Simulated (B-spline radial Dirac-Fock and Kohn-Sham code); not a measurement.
Cf³⁺: non-radiative channels of the N2 vacancy

System: Cf³⁺, configuration 1s2 2s2 2p6 3s2 3p6 3d10 4s2 4p6 4d10 4f14 5s2 5p6 5d10 5f8 6s2 6p6 7p1 (not the ground configuration).

Calculated with a radial atomic solver, using one-electron (LDA, Dirac) transition rates at Dirac-Fock energies. Kinetic energies are configuration averages from the vacuum level; the two-hole energies are estimated from single-hole states.

| transition | kinetic energy (eV) | width (meV) | share (%) |
| --- | --- | --- | --- |
| N2-N3O3 | 2.75 | 366 | 3.0 |
| N2-N4N6 | 9.94 | 509 | 4.2 |
| N2-N4N7 | 22.17 | 1760 | 14.6 |
| N2-N5N6 | 66.74 | 888 | 7.4 |
| N2-N5N7 | 85.34 | 255 | 2.1 |
| N2-N3O4 | 122.8 | 245 | 2.0 |
| N2-N3O5 | 136.1 | 348 | 2.9 |
| N2-N4O1 | 137.3 | 740 | 6.1 |
| N2-N4O2 | 217.8 | 614 | 5.1 |
| N2-N5O2 | 277.2 | 502 | 4.2 |
| N2-N4O3 | 303.1 | 674 | 5.6 |
| N2-N4O4 | 424.3 | 358 | 3.0 |
| N2-N4O5 | 436.9 | 497 | 4.1 |
| N2-N6O2 | 675.4 | 424 | 3.5 |
| N2-N7O2 | 691.0 | 643 | 5.3 |
| N2-N7O4 | 897.4 | 297 | 2.5 |

Coster-Kronig rates are the weakest part of this model and often come out 1.5 to 2.5 times too large. Super-Coster-Kronig decay this fast strains the one-particle picture, and such widths tend to come out too large. The listed channels hold 76 % of the non-radiative rate. Summed by principal shells, of 12.0 eV in all: NNO 58.0 %, NNN 30.5 %, NNP 6.4 %, NOO 4.2 %, NOP 0.7 %.
